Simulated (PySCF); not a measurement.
**Ionisation energy of Ac(53+) by level of theory**

Ac(53+) [Kr] (1S) → Ac(54+) [Ar] 3d10 4s2 4p5 (2P), as a difference of total energies. All numbers are calculated (PySCF 2.14, scalar relativity by spin-free X2C-1e, in an even-tempered Gaussian basis (18 s from 7.4 bohr⁻², ratio 2.5; 14 p from 9.7 bohr⁻², ratio 2.5; 8 d from 17 bohr⁻², ratio 2.5; 4 f from 49 bohr⁻², ratio 2.7; 4 g from 74 bohr⁻², ratio 2.7)). Correlated levels: outer shells: [Ne] frozen; virtual orbitals above 40 to 60 times the deepest correlated orbital energy dropped. The calculations carry no spin-orbit coupling.

```json
{"method": "UHF", "ionisation energy (eV)": "3339.0"}
{"method": "MP2 (outer shells)", "ionisation energy (eV)": "3340.8"}
{"method": "SCS-MP2 (outer shells)", "ionisation energy (eV)": "3340.5"}
{"method": "CCSD (outer shells)", "ionisation energy (eV)": "3340.6"}
{"method": "CCSD(T) (outer shells)", "ionisation energy (eV)": "3340.6"}
```

Breit and QED terms and the two-electron picture change are absent.

The reference lies between the lowest fine-structure levels, while these numbers refer to the centres of the terms.

For comparison: 3264 ± 5 eV (theoretical estimate listed by NIST; NIST Atomic Spectra Database, ionization energies).
